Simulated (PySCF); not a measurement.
HZn (SMILES [ZnH+]), charge +1, singlet, at a GFN2-xTB geometry (such geometries of metal compounds can be far from the true shape).

Input for PySCF:
```python
from pyscf import gto, scf, dft

mol = gto.Mole()
mol.atom = '''
    Zn   -0.000000   -0.000000   -0.048568
    H     0.000000    0.000000    1.457036
'''
mol.basis = 'aug-cc-pvdz'
mol.charge = 1
mol.spin = 0
mol.verbose = 4
mol.build()

mf = dft.RKS(mol)
mf.xc = 'pbe'
mf = mf.density_fit(auxbasis='def2-universal-jkfit')
mf.kernel()
```

**Question.** What does this run give for the Mulliken (on the basis functions themselves) charges in atom order, total energy, HOMO-LUMO gap?

**Answer.** 
```
Item                                                                            Value
------------------------------------------------------------------  -----------------
Mulliken (on the basis functions themselves) charges in atom order  Zn1 0.52, H2 0.48
total energy                                                            -1779.4133 Eh
HOMO-LUMO gap                                                                 4.48 eV
```
